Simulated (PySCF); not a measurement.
Predicted microwave data (PBE0/pcSseg-1 in PySCF (dipole) on a GFN2-xTB geometry, gas phase) for one isomer of C10H16:

| Quantity | Value |
| --- | --- |
| Rotational constants | A = 1709, B = 1709, C = 1709 MHz |
| Dipole components | \|μa\| = 0.00 D, \|μb\| = 0.00 D, \|μc\| = 0.00 D |
| Inertial defect | -295.63 u·Å² |

Question: Which structure is it? (One computed conformer of each.)
A. `[CH2:1]=[CH:2][CH2:3][C@@H:4]1[C@H:5]2[CH2:6][CH2:7][CH2:8][CH2:9][C@@H:10]12` with C1–C2–C3–C4 -120°, C2–C3–C4–C5 -83°, C3–C4–C5–C6 140°, C4–C5–C6–C7 89°, C5–C6–C7–C8 -51°, C6–C7–C8–C9 68°
B. adamantane, `C1C2CC3CC1CC(C2)C3`
C. `[CH2:1]1[CH2:2][C@@H:3]2[C@@H:4]3[CH2:5][CH2:6][C@@H:7]([CH2:8]3)[C@@H:9]2[CH2:10]1` with C10–C1–C2–C3 29°, C1–C2–C3–C4 97°, C2–C3–C4–C5 -47°, C3–C4–C5–C6 -70°
D. `[CH2:1]=[CH:2][CH2:3][C@@H:4]1[C@H:5]2[CH2:6][C@@H:7]1[C@H:8]([CH3:9])[CH2:10]2` with C1–C2–C3–C4 -124°, C2–C3–C4–C5 168°
E. `[CH2:1]=[C:2]1[CH2:3][CH2:4][CH2:5][C@@H:6]1[CH:7]1[CH2:8][CH2:9][CH2:10]1` with C5–C6–C7–C8 67°, C1–C2–C3–C4 -174°, C2–C3–C4–C5 -27°, C3–C4–C5–C6 37°, C4–C5–C6–C7 86°
F. `[CH2:1]=[CH:2][C@:3]12[CH2:4][CH2:5][C@:6]([CH2:7][CH3:8])([CH2:9]1)[CH2:10]2` with C1–C2–C3–C4 -116°, C5–C6–C7–C8 67°

Answer: B. It is C1C2CC3CC1CC(C2)C3, a spherical top, point group Td. The candidates at the same level (rigid rotor, commonest isotopes):

```json
{"SMILES": "C1C[C@@H]2[C@@H]3CC[C@@H](C3)[C@@H]2C1", "A (MHz)": "2247", "B (MHz)": "1387", "C (MHz)": "1299", "μa (D)": "0.00", "μb (D)": "0.00", "μc (D)": "0.12", "Δ (u·Å²)": "-200.19", "point group": "Cs", "rotor": "asymmetric top"}
{"SMILES": "C=CC[C@@H]1[C@H]2CCCC[C@@H]12", "A (MHz)": "2861", "B (MHz)": "708.8", "C (MHz)": "648.3", "μa (D)": "0.53", "μb (D)": "0.07", "μc (D)": "0.14", "Δ (u·Å²)": "-110.17", "point group": "C1", "rotor": "near-prolate asymmetric top"}
{"SMILES": "C=C1CCC[C@@H]1C1CCC1", "A (MHz)": "2296", "B (MHz)": "992.5", "C (MHz)": "772.5", "μa (D)": "0.05", "μb (D)": "0.51", "μc (D)": "0.14", "Δ (u·Å²)": "-75.05", "point group": "C1", "rotor": "asymmetric top"}
{"SMILES": "C1C2CC3CC1CC(C2)C3", "A (MHz)": "1709", "B (MHz)": "1709", "C (MHz)": "1709", "μa (D)": "0.00", "μb (D)": "0.00", "μc (D)": "0.00", "Δ (u·Å²)": "-295.63", "point group": "Td", "rotor": "spherical top"}
{"SMILES": "C=CC[C@@H]1[C@H]2C[C@@H]1[C@H](C)C2", "A (MHz)": "2147", "B (MHz)": "990.0", "C (MHz)": "838.5", "μa (D)": "0.16", "μb (D)": "0.22", "μc (D)": "0.02", "Δ (u·Å²)": "-143.11", "point group": "C1", "rotor": "asymmetric top"}
{"SMILES": "C=C[C@]12CC[C@](CC)(C1)C2", "A (MHz)": "2748", "B (MHz)": "882.5", "C (MHz)": "810.3", "μa (D)": "0.44", "μb (D)": "0.15", "μc (D)": "0.11", "Δ (u·Å²)": "-132.92", "point group": "C1", "rotor": "near-prolate asymmetric top"}
```

`C1C[C@@H]2[C@@H]3CC[C@@H](C3)[C@@H]2C1` has A 31 % too high; `C=C[C@]12CC[C@](CC)(C1)C2` has A 61 % too high; `C=CC[C@@H]1[C@H]2CCCC[C@@H]12` has A 67 % too high; `C=C1CCC[C@@H]1C1CCC1` has C 55 % too low; `C=CC[C@@H]1[C@H]2C[C@@H]1[C@H](C)C2` has C 51 % too low. No structure here is proved a minimum.

Run times: 6 timed runs behind this (PBE0/pcSseg-1 NMR shielding; inputs of 26 atoms) took 55 s to 2.2 min of wall time each (median 75 s), on one thread of Arm Neoverse N1 or Arm Neoverse V2 (where recorded). Some hosts were shared, so the times are rough.
